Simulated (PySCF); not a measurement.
PySCF input (M06-2X/def2-TZVPD):

```python
from pyscf import gto, scf, dft

mol = gto.M(
    atom='''
    Na   -0.00000000   -0.00000000   -0.91722285
    O     0.00000000    0.00000000    1.01503037
    H     0.00000000    0.00000000    1.96920848
    ''',
    basis='def2-tzvpd',
    charge=-1,
    spin=1,
    symmetry='C2v',
    verbose=4,
)

mf = dft.UKS(mol, xc='m062x').density_fit(auxbasis='def2-universal-jkfit')
mf.grids.level = 4
mf.conv_tol = 1e-9
mf.max_cycle = 100
mf.max_memory = 1500
mf.kernel()
if not mf.converged:
    mf = mf.newton()
    mf.kernel(mf.make_rdm1())
mf.analyze()
```

Output:

```
PySCF version 2.14.0

[INPUT] verbose = 4
[INPUT] num. atoms = 3
[INPUT] num. electrons = 21
[INPUT] charge = -1
[INPUT] spin (= nelec alpha-beta = 2S) = 1
[INPUT] symmetry C2v subgroup None
[INPUT] Mole.unit = angstrom
[INPUT] Symbol           X                Y                Z      unit          X                Y                Z       unit  Magmom
[INPUT]  1 Na     0.000000000000   0.000000000000  -0.917222850000 AA    0.000000000000   0.000000000000  -1.733299981693 Bohr   0.0
[INPUT]  2 O      0.000000000000   0.000000000000   1.015030370000 AA    0.000000000000   0.000000000000   1.918129407416 Bohr   0.0
[INPUT]  3 H      0.000000000000   0.000000000000   1.969208480000 AA    0.000000000000   0.000000000000   3.721264709371 Bohr   0.0

nuclear repulsion = 30.5535270712697
point group symmetry = Coov, use subgroup C2v
symmetry origin: [0.00000000e+00 0.00000000e+00 8.50376767e-09]
symmetry axis x: [1. 0. 0.]
symmetry axis y: [0. 1. 0.]
symmetry axis z: [0. 0. 1.]
num. orbitals of irrep A1 = 39
num. orbitals of irrep A2 = 7
num. orbitals of irrep B1 = 19
num. orbitals of irrep B2 = 19
number of shells = 32
number of NR pGTOs = 122
number of NR cGTOs = 84
basis = def2-tzvpd
ecp = {}

******** <class 'pyscf.df.df_jk.DFSymAdaptedUKS'> ********
method = DFSymAdaptedUKS
initial guess = minao
damping factor = 0
level_shift factor = 0
DIIS = <class 'pyscf.scf.diis.CDIIS'>
diis_start_cycle = 1
diis_space = 8
diis_damp = 0
SCF conv_tol = 1e-09
SCF conv_tol_grad = None
SCF max_cycles = 100
direct_scf = False
number electrons alpha = 11  beta = 10
XC library pyscf.dft.libxc version 7.1.2
    S. Lehtola, C. Steigemann, M. J. T. Oliveira, and M. A. L. Marques,  SoftwareX 7, 1–5 (2018)
XC functionals = m062x
    Y. Zhao and D. G. Truhlar,  Theor. Chem. Acc. 120, 215 (2008)
    Y. Zhao and D. G. Truhlar,  Theor. Chem. Acc. 120, 215 (2008)
radial grids:
    Treutler-Ahlrichs [JCP 102, 346 (1995); DOI:10.1063/1.469408] (M4) radial grids

becke partition: Becke, JCP 88, 2547 (1988); DOI:10.1063/1.454033
pruning grids: <function nwchem_prune>
grids dens level: 4
symmetrized grids: C2v
atomic radii adjust function: <function treutler_atomic_radii_adjust>
small_rho_cutoff = 0
Freeze 0 electrons in irreps []
    21 free electrons in irreps A1 A2 B1 B2
[...]
beta  HOMO (B1) = -0.128441752031935  LUMO (A1) = 0.121066599907413
  HOMO = 0.0213037039104  LUMO = 0.0935788247932  gap/eV = 1.96671
Extra cycle  E= -238.11391925848  delta_E= 6.89e-09  |g|= 0.000285  |ddm|= 0.000749
converged SCF energy = -238.11391925848  <S^2> = 0.75052527  2S+1 = 2.0005252
**** SCF Summaries ****
Total Energy =                        -238.113919258479712
Nuclear Repulsion Energy =              30.553527071269748
One-electron Energy =                 -397.780250863972412
Two-electron Energy =                  129.112804534222960
Two-electron Coulomb Energy =          152.624631385063452
DFT Exchange-Correlation Energy =      -23.511826850840500
HOMO-LUMO gap [eV] =                     1.966706213983909
Wave-function symmetry = A1
alpha occupancy for each irrep:     A1   A2   B1   B2
                                     7    0    2    2
beta  occupancy for each irrep:     A1   A2   B1   B2
                                     6    0    2    2
**** MO energy ****
alpha MO #1 (A1 #1), energy= -38.9619391560653 occ= 1
alpha MO #2 (A1 #2), energy= -19.3509612784304 occ= 1
alpha MO #3 (A1 #3), energy= -2.21761569465778 occ= 1
alpha MO #4 (A1 #4), energy= -1.09702281436896 occ= 1
alpha MO #5 (B1 #1), energy= -1.09649872151239 occ= 1
alpha MO #6 (B2 #1), energy= -1.09649872152367 occ= 1
alpha MO #7 (A1 #5), energy= -0.806523575620389 occ= 1
alpha MO #8 (A1 #6), energy= -0.279745876454591 occ= 1
alpha MO #9 (B1 #2), energy= -0.130034119756426 occ= 1
alpha MO #10 (B2 #2), energy= -0.130034119479115 occ= 1
alpha MO #11 (A1 #7), energy= 0.0213037039104407 occ= 1
alpha MO #12 (B1 #3), energy= 0.0935788248870209 occ= 0
alpha MO #13 (B2 #3), energy= 0.0935788247932361 occ= 0
alpha MO #14 (A1 #8), energy= 0.0937735453035415 occ= 0
alpha MO #15 (B1 #4), energy= 0.159213178443506 occ= 0
alpha MO #16 (B2 #4), energy= 0.159213178447567 occ= 0
alpha MO #17 (A1 #9), energy= 0.164801932968642 occ= 0
alpha MO #18 (A1 #10), energy= 0.175589215470291 occ= 0
alpha MO #19 (A1 #11), energy= 0.188596796799502 occ= 0
alpha MO #20 (B1 #5), energy= 0.26982771520939 occ= 0
alpha MO #21 (B2 #5), energy= 0.269827715403343 occ= 0
alpha MO #22 (A1 #12), energy= 0.322642682639051 occ= 0
alpha MO #23 (B1 #6), energy= 0.328067912195219 occ= 0
alpha MO #24 (B2 #6), energy= 0.3280679121349 occ= 0
alpha MO #25 (A1 #13), energy= 0.345115795736327 occ= 0
alpha MO #26 (A2 #1), energy= 0.345116565639583 occ= 0
alpha MO #27 (B1 #7), energy= 0.370980955149913 occ= 0
alpha MO #28 (B2 #7), energy= 0.370980955284496 occ= 0
alpha MO #29 (A1 #14), energy= 0.376174136523089 occ= 0
alpha MO #30 (A1 #15), energy= 0.397463521293933 occ= 0
alpha MO #31 (A1 #16), energy= 0.48103190855228 occ= 0
alpha MO #32 (B1 #8), energy= 0.497676363260458 occ= 0
alpha MO #33 (B2 #8), energy= 0.497676363460111 occ= 0
alpha MO #34 (A1 #17), energy= 0.511291015421579 occ= 0
alpha MO #35 (A2 #2), energy= 0.612918638942911 occ= 0
alpha MO #36 (A1 #18), energy= 0.612919373489511 occ= 0
alpha MO #37 (A1 #19), energy= 0.687336229996099 occ= 0
alpha MO #38 (B1 #9), energy= 0.75762255245077 occ= 0
alpha MO #39 (B2 #9), energy= 0.757622552541239 occ= 0
alpha MO #40 (B1 #10), energy= 0.94450344061584 occ= 0
alpha MO #41 (B2 #10), energy= 0.944503440875312 occ= 0
alpha MO #42 (A1 #20), energy= 0.956595792815278 occ= 0
alpha MO #43 (A1 #21), energy= 1.06774790760758 occ= 0
alpha MO #44 (A1 #22), energy= 1.22858804440519 occ= 0
alpha MO #45 (A1 #23), energy= 1.26519431301475 occ= 0
alpha MO #46 (A2 #3), energy= 1.26519466029021 occ= 0
alpha MO #47 (B1 #11), energy= 1.32236962073327 occ= 0
alpha MO #48 (B2 #11), energy= 1.32236962089131 occ= 0
alpha MO #49 (A1 #24), energy= 1.35779341149814 occ= 0
alpha MO #50 (B1 #12), energy= 1.49944073201745 occ= 0
alpha MO #51 (B2 #12), energy= 1.49944073204589 occ= 0
alpha MO #52 (A1 #25), energy= 1.5903612225558 occ= 0
alpha MO #53 (B1 #13), energy= 1.93991520628113 occ= 0
alpha MO #54 (B2 #13), energy= 1.93991520627834 occ= 0
alpha MO #55 (A1 #26), energy= 2.00783540885448 occ= 0
alpha MO #56 (A2 #4), energy= 2.00787470022366 occ= 0
alpha MO #57 (A1 #27), energy= 2.16852834809509 occ= 0
alpha MO #58 (B1 #14), energy= 2.43108009410829 occ= 0
alpha MO #59 (B2 #14), energy= 2.43108009408863 occ= 0
alpha MO #60 (A1 #28), energy= 2.90864175945657 occ= 0
alpha MO #61 (B1 #15), energy= 3.09997696064966 occ= 0
alpha MO #62 (B2 #15), energy= 3.09997696063191 occ= 0
alpha MO #63 (A1 #29), energy= 3.16556632126933 occ= 0
alpha MO #64 (A1 #30), energy= 3.34940727872774 occ= 0
alpha MO #65 (A1 #31), energy= 4.15014751913294 occ= 0
alpha MO #66 (A1 #32), energy= 4.70226047041754 occ= 0
alpha MO #67 (A2 #5), energy= 5.40673913852294 occ= 0
alpha MO #68 (A1 #33), energy= 5.40677699928519 occ= 0
alpha MO #69 (B1 #16), energy= 5.45200476333544 occ= 0
alpha MO #70 (B2 #16), energy= 5.45200476333506 occ= 0
alpha MO #71 (B1 #17), energy= 5.70870805101827 occ= 0
alpha MO #72 (B2 #17), energy= 5.70870805103744 occ= 0
alpha MO #73 (A2 #6), energy= 5.99306279735438 occ= 0
alpha MO #74 (A1 #34), energy= 5.9930636322128 occ= 0
alpha MO #75 (B1 #18), energy= 6.06171669157118 occ= 0
alpha MO #76 (B2 #18), energy= 6.06171669158824 occ= 0
alpha MO #77 (A1 #35), energy= 6.08941168946911 occ= 0
alpha MO #78 (A2 #7), energy= 6.63816823953633 occ= 0
alpha MO #79 (A1 #36), energy= 6.63824656932655 occ= 0
alpha MO #80 (A1 #37), energy= 6.65200132080842 occ= 0
alpha MO #81 (B1 #19), energy= 6.77299725645747 occ= 0
alpha MO #82 (B2 #19), energy= 6.77299725645862 occ= 0
alpha MO #83 (A1 #38), energy= 7.33377914857449 occ= 0
alpha MO #84 (A1 #39), energy= 43.9698681969465 occ= 0
beta  MO #1 (A1 #1), energy= -38.9607559105146 occ= 1
beta  MO #2 (A1 #2), energy= -19.3503529220392 occ= 1
beta  MO #3 (A1 #3), energy= -2.21594323668582 occ= 1
beta  MO #4 (B1 #1), energy= -1.09602199077508 occ= 1
beta  MO #5 (B2 #1), energy= -1.09602199078664 occ= 1
beta  MO #6 (A1 #4), energy= -1.09567387205738 occ= 1
beta  MO #7 (A1 #5), energy= -0.80482085396654 occ= 1
beta  MO #8 (A1 #6), energy= -0.278281080672187 occ= 1
beta  MO #9 (B1 #2), energy= -0.128441752031935 occ= 1
beta  MO #10 (B2 #2), energy= -0.128441752036762 occ= 1
beta  MO #11 (A1 #7), energy= 0.121066599907413 occ= 0
beta  MO #12 (A1 #8), energy= 0.156171173139224 occ= 0
beta  MO #13 (B1 #3), energy= 0.171227916911145 occ= 0
beta  MO #14 (B2 #3), energy= 0.1712279487366 occ= 0
beta  MO #15 (B2 #4), energy= 0.20120056613381 occ= 0
beta  MO #16 (B1 #4), energy= 0.201200596643343 occ= 0
beta  MO #17 (A1 #9), energy= 0.214113930301059 occ= 0
beta  MO #18 (A1 #10), energy= 0.239769886122301 occ= 0
[...]
```

This state (charge -1, doublet) is run at the relaxed geometry of the species with charge 0 and multiplicity 1.
